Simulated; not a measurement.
`[SiH3]CC(Cl)Cl` + `CSCO` → `CSC(O)[SiH3]` + `CC(Cl)Cl`  (formal exchange of groups at the Si–C bond)

Isolated molecules relaxed with PBE0-D4/def2-TZVP; ΔE leaves out vibrations. CBS: MP2 limit from def2 TZ/QZ plus the TZ coupled-cluster correction, frozen cores. One conformer a species, not always the lowest.

`[SiH3]CC(Cl)Cl`:

Cartesian coordinates in Å:
```
Si -0.273 -0.363 1.469
C 0.661 -0.133 -0.160
C -0.197 0.340 -1.301
Cl 0.739 0.479 -2.811
Cl -0.972 1.897 -0.924
H -0.516 0.929 2.154
H -1.572 -1.035 1.199
H 0.550 -1.234 2.348
H 1.489 0.566 -0.010
H 1.101 -1.095 -0.443
H -1.009 -0.350 -1.521
```

`CSCO`:

Cartesian coordinates in Å:
```
C -0.038 -0.419 1.482
S -0.204 -1.222 -0.119
C 0.352 0.120 -1.185
O -0.479 1.246 -1.185
H -0.473 -1.086 2.226
H 1.011 -0.249 1.728
H -0.580 0.527 1.491
H 0.447 -0.333 -2.180
H 1.337 0.463 -0.863
H -1.372 0.953 -1.394
```

`CSC(O)[SiH3]`:

Cartesian coordinates in Å:
```
C -0.871 -0.547 2.147
S -0.040 0.715 1.168
C 0.099 -0.124 -0.398
O 1.062 -1.169 -0.306
Si 0.565 1.177 -1.707
H -0.275 -1.459 2.169
H -1.868 -0.754 1.756
H -0.962 -0.155 3.161
H -0.891 -0.538 -0.639
H 1.103 -1.616 -1.158
H 1.012 0.431 -2.918
H 1.678 2.027 -1.217
H -0.612 2.012 -2.057
```

`CC(Cl)Cl`:

Z-matrix (Å, degrees):
```
C
C 1 1.504
H 1 1.090 2 110.4
H 1 1.091 2 109.6 3 120.1
H 1 1.091 2 109.6 3 -120.1
Cl 2 1.777 1 110.8 3 61.5
Cl 2 1.777 1 110.8 3 -61.5
H 2 1.087 1 112.5 3 180.0
```

```csv
level,ΔE (kJ/mol)
HF/def2-TZVPP,20.1
MP2/def2-QZVPP,18.5
```

Q: What does CCSD(T)/CBS give? (An estimate is asked.)

A: Computed: +17.7 kJ/mol. The listed levels differ from it by 2.4, 0.8 kJ/mol.

Largest T1 diagnostic among the species: 0.012.

CCSD(T)/CBS has its own doubt, a few kJ/mol and more with outer-core shells, so smaller differences from it don't rank the levels.

Wall times of runs on species here (8 to 13 atoms): PBE0-D4/def2-TZVPP single point (4 runs), 3.2 to 4.1 s each on 2 to 4 threads; MP2/def2-QZVPP single point (4 runs), 20 to 29 s each on 2 to 4 threads; PBE0-D4/def2-TZVP relaxation (4 runs), 24 to 36 s each on 2 to 4 threads; PBE0-D4/def2-TZVP vibrational analysis (2 runs), 2 min each on 2 threads; CCSD(T)/def2-TZVPP single point (4 runs), 77 s to 3.7 min each on 2 to 4 threads. They ran on various AMD EPYC and Arm Neoverse processors. The hosts were shared, so the times are rough. The program was a development build.
